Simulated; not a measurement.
MnCl tetraethynylporphyrin (C₂₈H₁₂ClMnN₄). The state is a quintet with charge 0. Geometry PBE-D4/def2-SVP.

Cartesian coordinates in Å:
```
C 5.399 1.520 -2.438
C 4.311 1.216 -1.962
C 3.045 0.859 -1.409
C 2.819 -0.496 -1.083
C 3.795 -1.536 -1.291
C 3.223 -2.704 -0.858
C 1.902 -2.366 -0.390
N 1.662 -1.017 -0.543
C 0.998 -3.314 0.137
C 1.423 -4.673 0.225
C 1.790 -5.841 0.299
C -0.302 -2.991 0.583
C -1.227 -3.964 1.106
C -2.371 -3.282 1.432
C -2.133 -1.899 1.105
N -0.870 -1.734 0.577
C -3.088 -0.877 1.302
C -4.348 -1.233 1.868
C -5.432 -1.540 2.352
C -2.864 0.477 0.971
C -3.847 1.513 1.162
C -3.274 2.682 0.730
C -1.946 2.347 0.280
N -1.711 0.996 0.421
C -1.040 3.296 -0.241
C -1.457 4.658 -0.313
C -1.815 5.829 -0.377
C 0.257 2.971 -0.695
C 1.174 3.941 -1.239
C 2.318 3.259 -1.566
C 2.088 1.879 -1.219
N 0.821 1.713 -0.698
H 6.360 1.789 -2.854
H 4.790 -1.373 -1.718
H 3.641 -3.715 -0.850
H 2.115 -6.869 0.367
H -1.012 -5.033 1.202
H -3.305 -3.666 1.856
H -6.387 -1.810 2.783
H -4.847 1.349 1.575
H -3.698 3.690 0.709
H -2.129 6.862 -0.431
H 0.952 5.007 -1.350
H 3.245 3.640 -2.006
Mn 0.078 0.036 0.201
Cl 0.896 0.407 2.289
```

Single mean-field runs in def2-SVP, def2-TZVP are fitted with def2-universal-jkfit.

(1) Estimate the α-spin orbital energies around the gap (eV) with PBE-D4/def2-SVP, PBE-D4/def2-TZVP, BLYP-D4/def2-TZVP, PBE0-D4/def2-SVP, PBE0-D4/def2-TZVP.

Results:

(1) 
| orbital | PBE-D4/def2-SVP | PBE-D4/def2-TZVP | BLYP-D4/def2-TZVP | PBE0-D4/def2-SVP | PBE0-D4/def2-TZVP |
| --- | --- | --- | --- | --- | --- |
| HOMO−13 | -7.10 | -7.17 | -6.97 | -8.42 | -8.44 |
| HOMO−12 | -7.00 | -7.07 | -6.88 | -8.32 | -8.33 |
| HOMO−11 | -6.87 | -6.97 | -6.75 | -8.17 | -8.23 |
| HOMO−10 | -6.77 | -6.84 | -6.64 | -7.96 | -7.98 |
| HOMO−9 | -6.59 | -6.68 | -6.46 | -7.83 | -7.85 |
| HOMO−8 | -6.59 | -6.67 | -6.46 | -7.83 | -7.85 |
| HOMO−7 | -6.46 | -6.54 | -6.34 | -7.68 | -7.70 |
| HOMO−6 | -6.11 | -6.22 | -6.02 | -7.43 | -7.44 |
| HOMO−5 | -6.11 | -6.22 | -6.02 | -7.43 | -7.44 |
| HOMO−4 | -5.58 | -5.67 | -5.49 | -6.70 | -7.03 |
| HOMO−3 | -5.40 | -5.67 | -5.49 | -6.70 | -7.03 |
| HOMO−2 | -5.40 | -5.65 | -5.44 | -6.67 | -6.81 |
| HOMO−1 | -5.40 | -5.51 | -5.30 | -6.26 | -6.27 |
| HOMO | -4.49 | -4.64 | -4.44 | -5.71 | -5.77 |
| LUMO | -3.66 | -3.75 | -3.51 | -3.20 | -3.25 |
| LUMO+1 | -3.58 | -3.68 | -3.47 | -3.19 | -3.25 |
| LUMO+2 | -3.58 | -3.68 | -3.47 | -3.11 | -3.09 |
| LUMO+3 | -2.49 | -2.58 | -2.39 | -1.75 | -1.79 |
| LUMO+4 | -0.46 | -0.68 | -0.51 | 0.57 | 0.34 |
| LUMO+5 | -0.37 | -0.61 | -0.43 | 0.62 | 0.42 |
| β HOMO | -5.23 | -5.32 | -5.11 | -5.95 | -5.99 |
| β LUMO | -3.74 | -3.85 | -3.82 | -3.27 | -3.32 |

Wall-clock times with 46 atoms in the input: PBE-D4/def2-SVP single point, 10 s; PBE0-D4/def2-SVP single point, 14 s; PBE-D4/def2-TZVP single point, 15 s; BLYP-D4/def2-TZVP single point, 19 s; PBE0-D4/def2-TZVP single point, 33 s. They ran on one NVIDIA H100 GPU, with 4 threads of AMD EPYC 7R13. Launch command: `dft run in.yaml --threads 4 --pin off --events-out ev --progress --plain --max-ram 66560MiB --backend cuda --devices 0, --max-vram 37GiB`. This isn't a like-for-like benchmark. The hosts and some GPUs were shared with other jobs. The program was a development build.
